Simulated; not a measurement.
Family: Si29H36 with surface Si-H replaced by Si-OH. Gas-phase values, no solvent. Each species was relaxed from one start; no search for lower structures was made at this level. All members: neutral, multiplicity 1. Level: PBE-D3(BJ)/def2-SVP.  Orbital energies are measured against the vacuum level.

```json
[
 {"species": "Si29H35(OH)1 nanodot, groups spread as far apart as possible", "k (number of OH groups)": "1", "HOMO (eV)": "-6.02"},
 {"species": "Si29H34(OH)2 nanodot, groups spread as far apart as possible", "k (number of OH groups)": "2", "HOMO (eV)": "-5.98"},
 {"species": "Si29H32(OH)4 nanodot, groups spread as far apart as possible", "k (number of OH groups)": "4", "HOMO (eV)": "-5.95"},
 {"species": "Si29H30(OH)6 nanodot, groups spread as far apart as possible", "k (number of OH groups)": "6", "HOMO (eV)": "-5.70"},
 {"species": "Si29H27(OH)9 nanodot, groups spread as far apart as possible", "k (number of OH groups)": "9", "HOMO (eV)": "-5.52"},
 {"species": "Si29H24(OH)12 nanodot, groups spread as far apart as possible", "k (number of OH groups)": "12", "HOMO (eV)": "withheld"}
]
```

Task: Fit HOMO = a + b·x to the 5 complete rows by least squares, with x = k, the number of OH groups. Give a, b and the rms residual, and predict the withheld value.

Result: Means of the 5 rows: x̄ = 4.4, ȳ = -5.834 eV. Σ(x − x̄)² = 41.2 and Σ(x − x̄)(y − ȳ) = 2.688, so b = 0.065 and a = ȳ − b·x̄ = -6.120 eV. The rms residual is 0.046 eV. At x = 12 the line gives -5.34 eV, outside the range of the fitted rows. The run for Si29H24(OH)12 nanodot, groups spread as far apart as possible gave -5.50 eV, so the line is off by 0.16 eV, more than twice the rms residual.

Codes: unnamed code.
